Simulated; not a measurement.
Reactions of C3H8FN, SMILES `CCC(N)F`.

Program: an electronic-structure code. Geometries: PBE0-D4/def2-TZVP. ΔE: electronic, gas phase. CCSD(T)/CBS is the MP2 limit (def2-TZVPP, def2-QZVPP) plus CCSD(T) − MP2 in def2-TZVPP, frozen cores. This one scheme is used for every species, atoms too. DFT in def2-TZVPP. Open shells (•) are unrestricted, without spin–orbit coupling. Spin–orbit coupling would lower the free atoms: a little for C, F. Each species was taken in one conformer, which may not be the lowest.

```tsv
reaction	MP2/CBS(def2) (eV)	B2PLYP (eV)	ωB97X-V (eV)	CCSD/CBS(def2) (eV)	CCSD(T)/CBS(def2) (eV)
`CCC(N)F` + `CC[Si]C` → `CC[Si]CC` + `CC(N)F`	0.12	0.15	0.15	0.15	0.14
`CCC(N)F` + H₂O → `NC(F)CO` + CH₄	0.45	0.29	0.28	0.40	0.39
`CCC(N)F` + H₂ → `NCF` + ethane	-0.37	-0.51	-0.42	-0.45	-0.40
`CCC(N)F` + H₂ → `CCCF` + NH₃	-0.46	-0.50	-0.43	-0.53	-0.48
`CCC(N)F` + H₂ → `CC(N)F` + CH₄	-0.67	-0.78	-0.71	-0.74	-0.70
`CCC(N)F` + CH₄ → `CCC(C)N` + H–F	-0.04	0.23	0.24	0.06	0.05
`CCC(N)F` + `OB(O)S` → `CCSB(O)O` + `NCF`	0.16	0.19	0.21	0.22	0.20
`CCC(N)F` → `CCNCF`	0.49	0.45	0.46	0.48	0.48
`CCC(N)F` → `[CH]F` + `CCN`	4.70	4.38	4.48	4.37	4.40
`CCC(N)F` → 3 C• + F• + 8 H• + N•	52.38	51.27	51.89	51.03	51.72
```

Largest T1 diagnostic: 0.018, for `[CH]F`.

Wall-clock times of runs on species here: PBE0-D4/def2-TZVP vibrational analysis (17 runs), 0.15 s to 4.3 min each. They ran on 2 to 4 threads of various AMD EPYC, Arm Neoverse and Intel Xeon processors (where recorded). Some shared hosts; development build.
